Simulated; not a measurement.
Reaction (substitution at a C–C bond): `CCC(Cl)Cl` + `C[NH][Hf]([F])([F])[F]` → `CC[N](C)[Hf]([F])([F])[F]` + `ClCCl`

Gas-phase electronic energies from the program, PBE0-D4/def2-TZVP geometries. CCSD(T)/CBS adds triple-zeta CCSD(T) − MP2 to the extrapolated MP2 energy (def2 sets, frozen cores). This one scheme is used for every species. def2 core potentials past Kr. For Hf outer-core shells are correlated without core-valence functions, which leaves a few kJ/mol of doubt a bond. Each species was taken in one conformer, which may not be the lowest.

```tsv
level	ΔE (kcal/mol)
HF/def2-QZVPP	8.7
MP2/CBS(def2)	9.8
```

Task: What does CCSD(T)/CBS give? (An estimate is asked.)

Result: The calculation gave: +9.1 kcal/mol. The listed levels differ from it by -0.4, 0.7 kcal/mol.

Largest T1 diagnostic among the species: 0.015.

Leaving LDA and LC-ωPBE aside and taking each functional with its dispersion term where it has one, the values, not all of them listed here, spread over 1.3 kcal/mol, from BLYP-D4 to ωB97M-V. From BLYP to BHLYP (50 % exact exchange), in def2-TZVPP and without D4, ΔE moves by +0.7 kcal/mol.

CCSD(T)/CBS has its own doubt, a few kJ/mol and more with outer-core shells, so smaller differences from it don't rank the levels.

Wall-clock times of runs on species here: PBE0-D4/def2-TZVP vibrational analysis (4 runs), 12 s to 3.3 min each. They ran on 2 to 4 threads of various AMD EPYC and Arm Neoverse processors, plus one NVIDIA H100 GPU for one of the runs. Shared hosts and GPUs; development build.
